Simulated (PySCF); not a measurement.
# Electric field gradients and quadrupole coupling constants

Mo(C(OMe)Me)(CO)5, C8H6MoO6 (singlet state).
Structure used (PBE0-D3(BJ)/def2-SVP), in Å, numbered top down from 1:
```xyz
21
C8H6MoO6 angstrom
Mo     0.180   -0.127   -1.049
C      0.151   -0.180    1.121
C      1.174   -0.943    1.906
O     -0.639    0.401    1.981
C     -1.713    1.236    1.578
H      2.086   -0.322    1.951
H      0.843   -1.141    2.937
H      1.456   -1.876    1.402
H     -2.102    1.693    2.495
H     -2.498    0.636    1.099
H     -1.363    2.011    0.885
C      0.321   -0.167   -3.081
O      0.400   -0.190   -4.224
C      2.222   -0.125   -0.952
O      3.367   -0.126   -0.923
C     -1.848   -0.125   -1.279
O     -2.978   -0.124   -1.478
C      0.189    1.915   -1.111
O      0.196    3.059   -1.176
C      0.179   -2.172   -1.017
O      0.190   -3.316   -0.996
```

Field gradients from the PBE0/pcSseg-1 (def2-TZVP on Mo) density (PySCF, non-relativistic but for the core potentials past Kr), principal values in atomic units, ordered |Vxx| ≤ |Vyy| ≤ |Vzz|:

```json
{"atom": "O4", "Vxx": "-0.6041", "Vyy": "-0.9127", "Vzz": "1.5168"}
{"atom": "O13", "Vxx": "0.0206", "Vyy": "0.2132", "Vzz": "-0.2338"}
{"atom": "O15", "Vxx": "0.1081", "Vyy": "0.1519", "Vzz": "-0.2600"}
{"atom": "O17", "Vxx": "0.0584", "Vyy": "0.1728", "Vzz": "-0.2312"}
{"atom": "O19", "Vxx": "0.0781", "Vyy": "0.1646", "Vzz": "-0.2427"}
{"atom": "O21", "Vxx": "0.1092", "Vyy": "0.1570", "Vzz": "-0.2662"}
```

**Question.** Find the asymmetry η = (Vxx − Vyy)/Vzz and the couplings χ = eQV/h (234.96 MHz × Q in barn × V in au), with Q(17O) = −0.0256 b.

**Answer.** 
```tsv
atom	environment	nucleus	η	χzz (MHz)	χxx (MHz)	χyy (MHz)
O4	oxygen bonded to 2 C	17O	0.20	-9.12	3.63	5.49
O13	oxygen bonded to C	17O	0.82	1.406	-0.124	-1.282
O15	oxygen bonded to C	17O	0.17	1.564	-0.650	-0.913
O17	oxygen bonded to C	17O	0.49	1.391	-0.352	-1.039
O19	oxygen bonded to C	17O	0.36	1.460	-0.470	-0.990
O21	oxygen bonded to C	17O	0.18	1.601	-0.657	-0.944
```

The tensor is traceless: Vxx + Vyy + Vzz = 0.

**Question.** What is Vzz at O19 in SI units (1 au = 9.71736 × 10²¹ V/m²)?

**Answer.** -0.2427 au = -2.358 × 10²¹ V/m².

**Question.** And the gradient at the other heavy atoms, for which no coupling is worked out here?

**Answer.** 
```csv
atom,environment,Vzz (au),η
C2,"carbon bonded to C, Mo and O",0.779,0.93
C3,carbon bonded to C and 3 H,-0.066,0.89
C5,carbon bonded to O and 3 H,0.498,0.02
C12,carbon bonded to Mo and O,-0.763,0.06
C14,carbon bonded to Mo and O,-0.777,0.03
C16,carbon bonded to Mo and O,-0.774,0.04
C18,carbon bonded to Mo and O,-0.775,0.03
C20,carbon bonded to Mo and O,-0.779,0.02
```

**Question.** What couplings would deuterons (Q(2H) = 0.00286 b) have in place of the hydrogens, at this geometry?

**Answer.** 
```
atom  bonded to  bond length (Å)  Vzz (au)     η  χzz (kHz)
  H6         C3            1.104    0.2852  0.03        192
  H7         C3            1.101    0.2882  0.03        194
  H8         C3            1.097    0.2942  0.04        198
  H9         C5            1.096    0.2879  0.09        193
 H10         C5            1.098    0.2829  0.09        190
 H11         C5            1.097    0.2845  0.10        191
```

Geometry: PBE0-D3(BJ)/def2-SVP; no solvent, vibrations or thermal averaging. Atoms past krypton carry effective core potentials; spin–orbit coupling is left out. A larger basis could move these couplings by a tenth or more.

Timing: the PBE0/pcSseg-1 Mo:def2-TZVP NMR shielding run behind this (21 atoms in its input) took 78 s on 2 threads of Intel Xeon 6975P-C, with a peak memory of 2.5 GiB. The host was shared with other jobs, which can slow a run.
